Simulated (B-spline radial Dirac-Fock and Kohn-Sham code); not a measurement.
**At²⁰⁺: M4-N45N45 lines in intermediate coupling**

System: the At²⁰⁺ ion in the configuration [Kr] 4d10 4f14 5s2 5p3.

Calculated with a radial finite-basis atomic code, using multi-electron Dirac-Fock with separately optimised hole states, Breit and Lamb-shift corrections added in first order. The two-hole levels come from diagonalising the Coulomb interaction among the jj configurations; intensities are independent-particle Coulomb rates. Kinetic energies are from the vacuum level. No correlation. Open outer shells are spectators and are not coupled to the holes.

```
kinetic energy (eV)  J  leading jj holes (weight)  leading LS term (weight)  intensity (%)
             1337.4  0                N4N4 (0.98)                ¹S0 (0.53)            8.3
             1348.3  2                N4N4 (0.99)                ³F2 (0.59)           25.5
             1371.8  4                N4N5 (0.99)                ¹G4 (0.87)           29.1
             1372.6  1                N4N5 (1.00)                ³P1 (1.00)            8.9
             1374.5  2                N4N5 (0.99)                ³P2 (0.51)           13.1
             1378.7  3                N4N5 (1.00)                ³F3 (1.00)           14.4
             1393.3  0                N5N5 (0.98)                ³P0 (0.53)            0.0
             1401.9  2                N5N5 (1.00)                ¹D2 (0.49)            0.4
             1405.7  4                N5N5 (0.99)                ³F4 (0.87)            0.1
```

The strongest line, by its leading LS label ¹G4, lies at 1371.8 eV. The mean weight of the leading component is 0.99 in jj and 0.71 in LS coupling, so jj labels describe these levels better.
